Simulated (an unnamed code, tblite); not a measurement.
Spin states of Co tetrapyrazinoporphyrazine (C24H8CoN16), formally d⁷, each relaxed with PBE-D4/def2-SVP in the unnamed code. Electronic energies in the gas phase.

The xTB rows come from tblite. Single mean-field runs in def2-TZVP are fitted with def2-universal-jkfit.

Doublet geometry (D4h within 0.1 Å):

```xyz
49

C    -2.668    0.458    5.828
C    -1.452   -0.139    6.258
N    -0.462   -0.478    5.421
C    -0.738   -0.196    4.141
C    -1.943    0.397    3.715
N    -2.937    0.738    4.545
C    -1.848    0.538    2.262
N    -2.815    1.064    1.538
C    -2.714    1.184    0.229
N    -1.652    0.810   -0.585
C    -1.990    1.127   -1.894
N    -1.275    0.942   -2.985
C    -0.075    0.397   -2.942
N     0.621   -0.053   -1.827
C     1.845   -0.546   -2.263
N     2.814   -1.068   -1.538
C     2.714   -1.185   -0.230
N     1.650   -0.815    0.584
C     1.989   -1.131    1.894
N     1.272   -0.948    2.984
C     0.071   -0.407    2.941
N    -0.624    0.045    1.826
C     3.324   -1.727    1.923
N     4.039   -2.175    2.964
C     5.236   -2.660    2.607
C     5.696   -2.694    1.262
N     4.974   -2.244    0.226
C     3.779   -1.762    0.590
C     1.939   -0.406   -3.716
N     2.934   -0.745   -4.546
C     2.666   -0.463   -5.829
C     1.449    0.134   -6.259
N     0.458    0.470   -5.422
C     0.733    0.185   -4.142
C    -3.322    1.731   -1.923
N    -4.035    2.183   -2.963
C    -5.230    2.674   -2.606
C    -5.688    2.710   -1.260
N    -4.969    2.256   -0.225
C    -3.777    1.767   -0.590
H    -3.444    0.713    6.571
H    -1.294   -0.343    7.332
H     5.883   -3.047    3.415
H     6.695   -3.107    1.037
H     3.442   -0.715   -6.572
H     1.292    0.341   -7.332
H    -5.874    3.066   -3.413
H    -6.685    3.129   -1.035
Co   -0.002   -0.004    0.000
```

Quartet geometry (D4h within 0.1 Å):

| atom | x (Å) | y (Å) | z (Å) |
| --- | --- | --- | --- |
| C1 | 0.9164 | -5.3274 | -3.4890 |
| C2 | -0.1023 | -4.7731 | -4.3068 |
| N3 | -0.6986 | -3.5972 | -4.0414 |
| C4 | -0.2340 | -3.0127 | -2.9354 |
| C5 | 0.7774 | -3.5622 | -2.1222 |
| N6 | 1.3780 | -4.7322 | -2.3777 |
| C7 | 0.9901 | -2.6198 | -1.0278 |
| N8 | 1.8740 | -2.8216 | -0.0735 |
| C9 | 2.0536 | -1.9640 | 0.9088 |
| N10 | 1.3809 | -0.7437 | 1.1231 |
| C11 | 1.8937 | -0.1800 | 2.2704 |
| N12 | 1.5625 | 0.9634 | 2.8523 |
| C13 | 0.6218 | 1.7310 | 2.3216 |
| N14 | -0.1200 | 1.5212 | 1.1803 |
| C15 | -0.9921 | 2.6184 | 1.0294 |
| N16 | -1.8744 | 2.8214 | 0.0738 |
| C17 | -2.0530 | 1.9643 | -0.9092 |
| N18 | -1.3848 | 0.7411 | -1.1201 |
| C19 | -1.8938 | 0.1799 | -2.2703 |
| N20 | -1.5646 | -0.9648 | -2.8507 |
| C21 | -0.6251 | -1.7333 | -2.3191 |
| N22 | 0.1209 | -1.5206 | -1.1810 |
| C23 | -2.9306 | 1.0612 | -2.8343 |
| N24 | -3.6732 | 0.9014 | -3.9315 |
| C25 | -4.5284 | 1.9176 | -4.1421 |
| C26 | -4.6248 | 3.0407 | -3.2801 |
| N27 | -3.8735 | 3.1934 | -2.1780 |
| C28 | -3.0251 | 2.1762 | -1.9776 |
| C29 | -0.7842 | 3.5576 | 2.1275 |
| N30 | -1.3864 | 4.7264 | 2.3842 |
| C31 | -0.9276 | 5.3197 | 3.4977 |
| C32 | 0.0898 | 4.7645 | 4.3165 |
| N33 | 0.6882 | 3.5901 | 4.0496 |
| C34 | 0.2262 | 3.0073 | 2.9415 |
| C35 | 2.9367 | -1.0571 | 2.8296 |
| N36 | 3.6828 | -0.8948 | 3.9240 |
| C37 | 4.5421 | -1.9082 | 4.1315 |
| C38 | 4.6392 | -3.0309 | 3.2689 |
| N39 | 3.8839 | -3.1863 | 2.1699 |
| C40 | 3.0315 | -2.1719 | 1.9725 |
| H41 | 1.3674 | -6.2980 | -3.7608 |
| H42 | -0.4371 | -5.3136 | -5.2091 |
| H43 | -5.1761 | 1.8524 | -5.0336 |
| H44 | -5.3478 | 3.8438 | -3.5078 |
| H45 | -1.3806 | 6.2890 | 3.7710 |
| H46 | 0.4226 | 5.3037 | 5.2204 |
| H47 | 5.1936 | -1.8404 | 5.0200 |
| H48 | 5.3658 | -3.8315 | 3.4938 |
| Co49 | -0.0008 | -0.0006 | 0.0007 |

Run but left out: HF/STO-3G, HF/def2-SVP, MP2/def2-SVP (doublet: ⟨S²⟩ 5.03 to 7.81, where a pure state has 0.75).

Only these spin states were relaxed.

```json
{"level": "GFN1-xTB", "quartet − doublet (kJ/mol)": "139.5", "lowest of these": "doublet"}
{"level": "GFN2-xTB", "quartet − doublet (kJ/mol)": "97.8", "lowest of these": "doublet"}
{"level": "PBE-D4/def2-TZVP", "quartet − doublet (kJ/mol)": "140.0", "lowest of these": "doublet"}
{"level": "revPBE-D4/def2-TZVP", "quartet − doublet (kJ/mol)": "138.0", "lowest of these": "doublet"}
{"level": "r2SCAN-D4/def2-TZVP", "quartet − doublet (kJ/mol)": "130.3", "lowest of these": "doublet"}
{"level": "B97M-V/def2-TZVP", "quartet − doublet (kJ/mol)": "134.4", "lowest of these": "doublet"}
{"level": "PBE0-D4/def2-TZVP", "quartet − doublet (kJ/mol)": "123.8", "lowest of these": "doublet"}
```

```csv
state,donor atoms,mean metal–ligand distance (Å),range (Å)
doublet,4,1.931,1.93–1.93
quartet,4,1.929,1.93–1.93
```

⟨S²⟩ at PBE0-D4/def2-TZVP: doublet 0.76 (pure 0.75), quartet 3.80 (pure 3.75).

Change of the quartet − doublet gap on mixing in exact exchange, in kJ/mol: PBE to PBE0 (25 % exact exchange) -16.3.

The xTB methods have no spin-polarisation term.

Wall time of the runs with 49 atoms in the input: revPBE-D4/def2-TZVP single point in the unnamed code (2 runs), 15 to 17 s each on one NVIDIA H100 GPU, with 4 threads; PBE-D4/def2-TZVP single point in the unnamed code (2 runs), 18 to 20 s each on one NVIDIA H100 GPU, with 4 threads; r2SCAN-D4/def2-TZVP single point in the unnamed code (2 runs), 20 to 21 s each on one NVIDIA H100 GPU, with 4 threads; PBE0-D4/def2-TZVP single point in the unnamed code (2 runs), 29 to 30 s each on one NVIDIA H100 GPU, with 4 threads; PBE-D4/def2-SVP relaxation in the unnamed code (2 runs), 28 to 31 s each on one NVIDIA H100 GPU, with 4 threads; B97M-V/def2-TZVP single point in the unnamed code (2 runs), 28 to 36 s each on one NVIDIA H100 GPU, with 4 threads. They ran on 4 threads of AMD EPYC 7R13, plus one NVIDIA H100 GPU. The times give a sense of scale, and aren't a controlled comparison. The hosts and some GPUs were shared with other jobs. The unnamed code was a development build.
